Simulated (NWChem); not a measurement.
|  | SMILES | formula | geometry optimised at |
|---|---|---|---|
| A | [OH][SnH]([F])[F] | SnH2OF2 | PBE0/def2-SVP |
| B | N[TeH] | NH3Te | PBE0/def2-SVP |
| C | [Br][BiH2] | BiH2Br | PBE0/def2-SVP |
| D | [MgH][SiH3] | MgSiH4 | PBE-D3(BJ)/def2-SVP |

Rank by vertical ionisation energy (ΔSCF), lowest first, as NWChem gives it at BHandHLYP/def2-SVP; def2 core potentials past Kr. Flexible species stand in one conformer each, which need not be the lowest.

B (8.56 eV), D (8.91 eV), C (9.71 eV), A (12.65 eV)
